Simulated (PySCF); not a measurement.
Correlation energy of F³⁺ (fluorine, charge +3)

[He] 2s2 2p2, high-spin 3P determinant. Calculation: PySCF 2.14, in aug-cc-pVTZ with one added diffuse shell each of s, p, d, f type (6s5p4d3f, 62 functions); no relativity, point nucleus. Frozen: 1s2; 4 electrons correlated.

```
  level  correlation energy (mhartree)
   CCSD                        -100.67
    (T)                          -1.14
CCSD(T)                        -101.81
```

Diagnostics: T1 = 0.0036, D1 = 0.0077, largest double amplitude 0.122.

Task: Is a single reference adequate?

Result: Mostly. T1 lies below 0.03, but a double amplitude of this size points to a near-degeneracy that CCSD handles and MP2 describes poorly.
